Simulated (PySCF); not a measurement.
PySCF input for Ga(F)2(Cl)(OH2) (ClF2GaH2O), SMILES O.[F][Ga]([F])[Cl] (of its parts, which are bonded in the computed structure), neutral, multiplicity 1, PBE0/pcSseg-1. Coordinates come from a r2SCAN-D4/def2-SVP optimisation. The structure was generated by enumeration; whether it is a known compound was not checked.

```python
import numpy as np
from pyscf import gto, scf, dft
from pyscf.prop.nmr import rks as nmr

mol = gto.M(
    atom='''
    Ga    0.11876665    0.19851605    0.00000000
    F     0.89976213    0.72409322   -1.48428876
    F     0.89976213    0.72409320    1.48428877
    Cl   -1.96097755   -0.23632893   -0.00000000
    O     1.23016658   -1.53452763   -0.00000001
    H     1.80890068   -1.44693125    0.77805466
    H     1.80890067   -1.44693124   -0.77805470
    ''',
    basis='pcSseg-1',
    charge=0,
    spin=0,
    max_memory=1600,
    verbose=3,
)
mf = dft.RKS(mol, xc='pbe0')
mf.grids.level = 3
mf.conv_tol = 1e-10
mf.max_cycle = 100
mf.kernel()
n = nmr.NMR(mf)
n.verbose = 2
n.max_cycle_cphf = 60
sigma = n.kernel()
print('atom   isotropic/ppm   span/ppm')
for i, s in enumerate(sigma):
    w = np.linalg.eigvalsh((s + s.T) / 2)
    print(f'{mol.atom_symbol(i):2s}{i + 1:3d} {w.mean():14.3f} {w[2] - w[0]:11.3f}')
```

It prints:

```
converged SCF energy = -2660.42545736245
atom   isotropic/ppm   span/ppm
Ga  1       1590.858     477.872
F   2        357.343     136.583
F   3        357.343     136.583
Cl  4       1006.990     156.350
O   5        286.701      59.940
H   6         27.920      20.604
H   7         27.920      20.604
```

The run converged.
